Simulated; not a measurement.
Reactions of C4H4Si, SMILES `C#C[SiH2]C#C`.

Computed with an electronic-structure code on PBE0-D4/def2-TZVP structures; ΔE is electronic, products minus reactants. CBS: MP2 limit from def2 TZ/QZ plus the TZ coupled-cluster correction, frozen cores. This one scheme is used for every species. DFT in def2-TZVPP. B3LYP here is the variant with VWN-RPA as its local correlation; programs differ in this. One conformer a species, not always the lowest.

```json
{"reaction": "`C#C[SiH2]C#C` + NH₃ → `C#CN` + `C#C[SiH3]`", "ωB97M-V (kJ/mol)": "87", "B3LYP-D4 (kJ/mol)": "83", "PBE0-D4 (kJ/mol)": "78", "CCSD/CBS(def2) (kJ/mol)": "98", "CCSD(T)/CBS(def2) (kJ/mol)": "100"}
{"reaction": "`C#C[SiH2]C#C` + H₂S → `C#C[SiH2]S` + `C#C`", "ωB97M-V (kJ/mol)": "-20", "B3LYP-D4 (kJ/mol)": "-18", "PBE0-D4 (kJ/mol)": "-22", "CCSD/CBS(def2) (kJ/mol)": "-19", "CCSD(T)/CBS(def2) (kJ/mol)": "-19"}
{"reaction": "`C#C[SiH2]C#C` + `C[SiH3]` → `C#C[SiH2][SiH2]C` + `C#C`", "ωB97M-V (kJ/mol)": "37", "B3LYP-D4 (kJ/mol)": "34", "PBE0-D4 (kJ/mol)": "24", "CCSD/CBS(def2) (kJ/mol)": "36", "CCSD(T)/CBS(def2) (kJ/mol)": "35"}
{"reaction": "`C#C[SiH2]C#C` + CH₃OH → `C#CCO` + `C#C[SiH3]`", "ωB97M-V (kJ/mol)": "51", "B3LYP-D4 (kJ/mol)": "51", "PBE0-D4 (kJ/mol)": "47", "CCSD/CBS(def2) (kJ/mol)": "56", "CCSD(T)/CBS(def2) (kJ/mol)": "57"}
{"reaction": "`C#C[SiH2]C#C` + H₂ → `C#C[SiH3]` + `C#C`", "ωB97M-V (kJ/mol)": "14", "B3LYP-D4 (kJ/mol)": "16", "PBE0-D4 (kJ/mol)": "15", "CCSD/CBS(def2) (kJ/mol)": "12", "CCSD(T)/CBS(def2) (kJ/mol)": "17"}
{"reaction": "`C#C[SiH2]C#C` + `BO` → `BO[SiH2]C#C` + `C#C`", "ωB97M-V (kJ/mol)": "-50", "B3LYP-D4 (kJ/mol)": "-50", "PBE0-D4 (kJ/mol)": "-41", "CCSD/CBS(def2) (kJ/mol)": "-53", "CCSD(T)/CBS(def2) (kJ/mol)": "-50"}
```

Largest T1 diagnostic: 0.014, for `BO`.

Wall-clock times of runs on species here (2 to 13 atoms): PBE0-D4/def2-TZVPP single point (14 runs), 0.05 to 6 s each; B97M-V/def2-TZVPP single point (13 runs), 0.15 to 21 s each; PBE0-D4/def2-TZVP relaxation (14 runs), 0.15 to 41 s each; PBE0-D4/def2-TZVP vibrational analysis (13 runs), 0.15 s to 4.6 min each. They ran on 2 to 4 threads of various AMD EPYC, Arm Neoverse and Intel Xeon processors (where recorded). Some hosts were shared, so the times are rough. The program was a development build.
